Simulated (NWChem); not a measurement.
GaH4OCl; SMILES of its parts O.[Cl][GaH2]

```xyz
7

Ga     0.5990    -0.4769     0.0495
H      1.0844    -1.0124    -1.3412
H      1.2694    -0.6381     1.4481
Cl    -0.6968     1.3209    -0.1148
O     -1.2099    -1.6074     0.2499
H     -1.8237    -0.8505     0.2252
H     -1.4143    -2.1376    -0.5320
```
Atoms are numbered in this order, from 1.

Level: PBE0/def2-SVP (NWChem), optimised geometry, unscaled harmonic frequencies. 

```json
[
 {"frequency (cm⁻¹)": "150", "IR intensity (km/mol)": "18.3"},
 {"frequency (cm⁻¹)": "233", "IR intensity (km/mol)": "60.9"},
 {"frequency (cm⁻¹)": "300", "IR intensity (km/mol)": "26.8"},
 {"frequency (cm⁻¹)": "381", "IR intensity (km/mol)": "47.4"},
 {"frequency (cm⁻¹)": "403", "IR intensity (km/mol)": "44.2"},
 {"frequency (cm⁻¹)": "493", "IR intensity (km/mol)": "29.2"},
 {"frequency (cm⁻¹)": "588", "IR intensity (km/mol)": "303.8"},
 {"frequency (cm⁻¹)": "633", "IR intensity (km/mol)": "5.2"},
 {"frequency (cm⁻¹)": "715", "IR intensity (km/mol)": "181.3"},
 {"frequency (cm⁻¹)": "755", "IR intensity (km/mol)": "187.5"},
 {"frequency (cm⁻¹)": "1610", "IR intensity (km/mol)": "72.6"},
 {"frequency (cm⁻¹)": "1988", "IR intensity (km/mol)": "169.3"},
 {"frequency (cm⁻¹)": "2022", "IR intensity (km/mol)": "163.4"},
 {"frequency (cm⁻¹)": "3718", "IR intensity (km/mol)": "97.6"},
 {"frequency (cm⁻¹)": "3890", "IR intensity (km/mol)": "150.2"}
]
```

```
Quantity                                                                           Result
-----------------------------------------------------------------------  ----------------
zero-point energy                                                           25.5 kcal/mol
thermal correction to the enthalpy at 298.15 K (with zero-point energy)     29.8 kcal/mol
heat capacity Cv                                                         19.2 cal/(mol K)
entropy at 298.15 K and 1 atm (symmetry number 1)                        76.3 cal/(mol K)
dipole moment                                                                      3.75 D
```

Rigid rotor and harmonic oscillator.
